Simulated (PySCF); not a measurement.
Species: BMe2(nacnacH), C₅H₁₁BN₂.
Structure used (PBE0-D3(BJ)/def2-SVP), in Å, numbered top down from 1:
```
atom  x, y, z in Å
B1     0.5067   -0.0111    0.3770
C2     0.4606   -0.0317    1.9967
H3    -0.5697   -0.0092    2.3921
H4     0.9985    0.8302    2.4301
H5     0.9496   -0.9337    2.4061
C6     2.0104   -0.0138   -0.2277
H7     2.0229   -0.0108   -1.3316
H8     2.5843   -0.8967    0.1061
H9     2.5837    0.8684    0.1094
N10   -0.2922    1.2402   -0.1712
C11   -1.3491    1.2189   -0.9462
C12   -1.9402    0.0347   -1.3943
C13   -1.3690   -1.1713   -0.9814
N14   -0.3141   -1.2314   -0.2053
H15    0.0520    2.1563    0.0925
H16   -1.7813    2.1812   -1.2472
H17   -2.8180    0.0514   -2.0354
H18   -1.8151   -2.1175   -1.3119
H19    0.0172   -2.1606    0.0267
```

Mayer bond orders were computed from the PBE0/pcSseg-1 density (PySCF). One conformer (not necessarily the lowest) at the PBE0-D3(BJ)/def2-SVP geometry, without solvent, vibrations or thermal averaging.

Problem. The orders 0.62, 1.00, 1.38, 1.53 belong to the bonds B1–C2, B1–N10, C12–C13, C13–N14, in another order. Match them.

Solution. B1–N10 0.62; B1–C2 1.00; C12–C13 1.38; C13–N14 1.53.

Problem. Set the orders of all bonds between heavy atoms beside their lengths and the difference of the Mulliken charges at their ends.

Solution. 
| bond | Mayer order | length (Å) | q(first) − q(second) (e) |
| --- | --- | --- | --- |
| N10–C11 | 1.536 | 1.311 | -0.623 |
| C13–N14 | 1.535 | 1.311 | +0.623 |
| C12–C13 | 1.375 | 1.397 | -0.432 |
| C11–C12 | 1.374 | 1.397 | +0.432 |
| B1–C6 | 1.007 | 1.621 | +1.074 |
| B1–C2 | 1.005 | 1.621 | +1.077 |
| B1–N14 | 0.617 | 1.582 | +1.059 |
| B1–N10 | 0.616 | 1.583 | +1.059 |

The Mayer order sums products of elements of PS (density times overlap matrix) between the two atoms' basis functions, so it depends on the basis set.

Time and hardware: the PBE0/pcSseg-1 NMR shielding run behind this (19 atoms in its input) took 36 s (wall time) on one thread of Arm Neoverse V2, with a peak memory of 1.1 GiB. The host was shared with other jobs, which can slow a run.
